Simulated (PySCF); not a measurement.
A survey of $^{19}$F NMR shifts

Calculated, not measured (PySCF 2.14.0 with density-fitted response routines): structure optimised with GFN2-xTB, NMR shieldings at PBE0/pcSseg-1/GIAO. Non-relativistic, single conformer, no solvent, averaged over atoms made equivalent by symmetry, fast rotation or ring inversion.

Shieldings were converted by a linear fit to measured shifts: $^{19}$F (scatter 6.0 ppm rms, 7.0 ppm with the 5 outliers that the fit left out vs CFCl3, solution or neat liquid, with a term for F on sp3 carbon). A few per cent of atoms miss by over 2 rms, more outside the fitted compound classes.

Give the $^{19}$F shifts of `C#CC1=C(F)CC1=O`, `FC(F)=C1CCO[SiH2]1`, `C=C(C)[P@@](=O)(O)C(F)(F)F`, `C=C[P@](=O)(O)CC(F)(F)F`, `C=CC[P@@](=O)(O)C(F)(F)F`.

Results:


```csv
compound,environment,δ (ppm)
C#CC1=C(F)CC1=O,vinylic fluorine,-57.2
[F:1][C:2]([F:3])=[C:4]1[CH2:5][CH2:6][O:7][SiH2:8]1,F1: vinylic fluorine,-65.4
[F:1][C:2]([F:3])=[C:4]1[CH2:5][CH2:6][O:7][SiH2:8]1,F3: vinylic fluorine,-73.8
C=C(C)[P@@](=O)(O)C(F)(F)F,fluorine of a CF3 group (×3),-76.8
C=C[P@](=O)(O)CC(F)(F)F,fluorine of a CF3 group (×3),-60.0
C=CC[P@@](=O)(O)C(F)(F)F,fluorine of a CF3 group (×3),-69.9
```

Time and hardware: 5 timed runs behind this (PBE0/pcSseg-1 NMR shielding; inputs of 11 to 16 atoms) needed 14 to 93 s of wall time each (median 43 s), on one thread of various Arm Neoverse processors (where recorded). Some hosts were shared with other jobs, which can slow a run.
